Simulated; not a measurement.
Relaxation of the cluster GeC₄⁺ with UKS B3LYP-D4/def2-SVP.

```sh
$ dft run in.yaml --threads 4 --pin off --events-out ev --progress --plain --max-ram 4787MiB
```

```yaml
crystal:
  periodic: [false, false, false]
  atoms:
    - {symbol: Ge, position_ang: [-1.980570, -2.172120, -0.740280]}
    - {symbol: C, position_ang: [0.940260, 1.035390, 0.354450]}
    - {symbol: C, position_ang: [0.053040, 0.062050, 0.028530]}
    - {symbol: C, position_ang: [1.745090, 1.902650, 0.626850]}
    - {symbol: C, position_ang: [-0.757820, -0.827980, -0.269550]}
basis:
  gaussian: {orbitals: def2-SVP}
total_charge: 1
magnetization: {spin_polarized: true, initial_magnetization: 1}
hamiltonian: {xc: {name: B3LYP}, dispersion: d4}
scf: {lower_state_search: "off"}
output: {orbitals: {seedname: orbitals}}
relax: {f_tol: 0.02, max_steps: 100}
```

Run time 4.7 s (4 threads of Intel Xeon 6975P-C on a shared host).

Positions (Å) and forces (eV/Å) at steps 1, 2, 4, 5 of 5:

```xyz
5
step=1 energy=-60642.0963 eV
Ge   -1.981   -2.172   -0.740    0.271    0.299    0.108
C     0.940    1.035    0.354   -0.971   -1.076   -0.373
C     0.053    0.062    0.029    0.493    0.552    0.200
C     1.745    1.903    0.627    0.797    0.874    0.292
C    -0.758   -0.828   -0.270   -0.591   -0.648   -0.228
5
step=2 energy=-60642.1101 eV
Ge   -1.977   -2.168   -0.738    0.093    0.102    0.039
C     0.937    1.031    0.353   -0.147   -0.182   -0.084
C     0.053    0.061    0.027    0.171    0.195    0.078
C     1.749    1.908    0.630    0.041    0.057    0.032
C    -0.762   -0.833   -0.272   -0.157   -0.172   -0.065
5
step=4 energy=-60642.1110 eV
Ge   -1.974   -2.164   -0.735   -0.003   -0.003    0.002
C     0.936    1.029    0.351    0.017    0.000   -0.020
C     0.054    0.061    0.026   -0.008   -0.001    0.011
C     1.747    1.906    0.631   -0.010   -0.001    0.011
C    -0.762   -0.833   -0.273    0.004    0.005   -0.004
5
step=5 energy=-60642.1112 eV
Ge   -1.976   -2.164   -0.728    0.000    0.000    0.001
C     0.939    1.028    0.346    0.001    0.000    0.000
C     0.055    0.061    0.022    0.002    0.002    0.000
C     1.743    1.907    0.639   -0.002   -0.002    0.000
C    -0.761   -0.832   -0.278    0.000    0.000    0.000
```

The structure comes from a short search, and lower isomers may exist.
